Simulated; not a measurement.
Loss of CH3F: Si(CH3)F3 → SiF2 + CH3F

Species: Si(CH3)F3 (methyltrifluorosilane), singlet; SiF2 `F[Si]F`, singlet; CH3F `CF`, singlet. 

Shapes, held fixed at every level: PBE0-D4/def2-TZVP. Programs: an electronic-structure code. The zero-point and thermal change to 298 K, harmonic and unscaled (PBE0-D4/def2-TZVP), is -3.1 kJ/mol.

Estimate ΔH(298 K) of this reaction.

The highest level, CCSD(T)/CBS estimate, gives ΔH(298 K) = +414.2 kJ/mol; the levels span +371.9 to +437.9. The column of differences is taken from that level and isn't an error. No measured value is set beside it here. The CBS estimate extrapolates MP2 from def2-TZVPP and def2-QZVPP and adds CCSD(T) − MP2 in the triple-zeta set, cores frozen. Core time is wall time times threads, on shared x86 and Arm servers, and rough.

```tsv
level	kind	ΔH(298 K) (kJ/mol)	less CCSD(T)/CBS estimate	core time (sum over the molecules)
PBE-D4/def2-TZVPP	GGA	+385.1	-29.1	6 s
PBE0/def2-SVP	global hybrid	+385.3	-28.9	10 s
r2SCAN0-D4/def2-TZVPP	global hybrid	+437.9	+23.7	11 s
wB97M-V/def2-TZVPP	range-separated hybrid	+397.0	-17.2	23 s
MP2/def2-TZVPP	perturbation theory	+428.9	+14.7	–
CCSD(T)/def2-SVP	coupled cluster or CI	+371.9	-42.3	6.5 s
CCSD/def2-TZVPP	coupled cluster or CI	+408.5	-5.7	–
CCSD(T)/CBS estimate	coupled cluster or CI	+414.2	0.0	2.7 min
```

Time and hardware: 21 of the runs behind this (inputs of 3 to 8 atoms) took 0.25 to 71 s of wall time each (median 1.9 s), on 1 to 2 threads of various Arm Neoverse and Intel Xeon processors (where recorded). Some hosts were shared, and the program was a development build.
